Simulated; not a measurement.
Isolated molecules relaxed with PBE0-D4/def2-TZVP; ΔE leaves out vibrations. CCSD(T)/CBS adds triple-zeta CCSD(T) − MP2 to the extrapolated MP2 energy (def2 sets, frozen cores). DFT in def2-TZVPP. Elements past krypton have def2 core potentials. For Sb outer-core shells are correlated without core-valence functions, which leaves a few kJ/mol of doubt a bond. One conformer a species, not always the lowest.

Consider the formal exchange of groups at the Sb–S bond: `[SH][SbH2]` + `SC[SiH2]SS` → `SC[SiH2][SbH2]` + `SSS`.

| level | ΔE (eV) |
| --- | --- |
| ωB97M-V | 0.90 |
| PBE | 0.68 |
| MP2/def2-TZVPP | 0.94 |
| HF/CBS(def2) | 1.08 |

**Question.** What does CCSD(T)/CBS give? (Estimate.)

**Answer.** The calculation gave: +0.88 eV. The listed levels differ from it by 0.02, -0.20, 0.06, 0.20 eV.

Largest T1 diagnostic among the species: 0.014.

From PBE to PBE0 (25 % exact exchange), in def2-TZVPP and without D4, ΔE moves by +0.11 eV. In def2-TZVPP, CCSD(T) changes the Hartree–Fock value by −0.17 eV (the triples alone add −0.03 eV) and MP2 changes it by −0.15 eV.

CCSD(T)/CBS has its own doubt, a few kJ/mol and more with outer-core shells, so smaller differences from it don't rank the levels.

Wall times of runs on species here (5 to 11 atoms): PBE0-D4/def2-TZVPP single point (4 runs), 1.4 to 4.6 s each; CCSD(T)/def2-TZVPP single point (4 runs), 13 s to 4.2 min each. They ran on 2 to 4 threads of various AMD EPYC and Arm Neoverse processors. The hosts were shared, and the program was a development build.
